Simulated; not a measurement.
Correlation energies from several functionals, in hartree. Species: He [He]; Rb4+ [Ar] 3d10 4s2 4p3; Sn2+ [Kr] 4d10 5s2; Tc [Kr] 4d5 5s2; Fe3+ [Ar] 3d5. All-electron calculation, non-relativistic Kohn-Sham, exchange-only LDA, spin-polarised, spherical densities, point nucleus. Program: a radial shooting solver on a logarithmic mesh with Libxc functionals. Every spin shell is full or empty, so the densities are truly spherical. Functionals are evaluated on that one density, not self-consistently.

| functional | He | Rb4+ | Sn2+ | Tc | Fe3+ |
|---|---|---|---|---|---|
| PW92 | -0.11055 | -3.1293 | -4.6715 | -3.9328 | -2.0214 |
| PZ | -0.11039 | -3.1234 | -4.6701 | -3.9251 | -2.0094 |
| Chachiyo | -0.10753 | -3.0839 | -4.6109 | -3.8736 | -1.9825 |
| PBE | -0.040776 | -1.6447 | -2.5945 | -2.1413 | -1.0244 |
| PBEsol | -0.051251 | -1.8846 | -2.9371 | -2.4399 | -1.1794 |
| LYP | -0.043400 | -1.6385 | -2.4748 | -2.0756 | -1.0522 |
| PW91 | -0.044591 | -1.7944 | -2.8059 | -2.3206 | -1.1209 |
| OP (B88) | -0.050542 | -1.5777 | -2.4039 | -1.9999 | -1.0186 |
| TPSS | -0.042074 | -1.6480 | -2.5971 | -2.1429 | -1.0283 |
| revTPSS | -0.045208 | -1.6703 | -2.6275 | -2.1736 | -1.0451 |
| SCAN | -0.037539 | -1.6503 | -2.5949 | -2.1581 | -1.0183 |
| r2SCAN | -0.037539 | -1.6644 | -2.6104 | -2.1753 | -1.0257 |
| Tao-Mo | -0.028407 | -1.5742 | -2.5081 | -2.0588 | -0.96722 |

Time and hardware: 5 timed runs behind this took 0.1 to 0.3 s of wall time each (median 0.24 s), on one thread (processor not recorded).
